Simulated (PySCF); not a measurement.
Removing the step error of a finite difference

System: HClPb, singlet, at a GFN2-xTB geometry (such geometries of metal compounds can be far from the true shape) (core potentials on Pb). Level: B3LYP/def2-SVP, polarisability (PySCF). Sums are taken with unrounded values, so a last digit can differ.

Second differences of the energy in a field along z gave a polarisability along z of 51.567 bohr³ at step 0.02 and 51.863 bohr³ at step 0.05 (atomic units).

### Question
Extrapolate to zero step.

### Answer
The leading error of a symmetric difference goes as h², so A(h) = A0 + c h². Then c = (51.863 - (51.567))/(0.05² - 0.02²) = 141 (atomic units) and A0 = 51.567 - c × 0.02² = 51.510 bohr³. The analytic value from the same program and level is 51.505 bohr³: the smaller step missed it by 0.062, the extrapolation by 0.006.
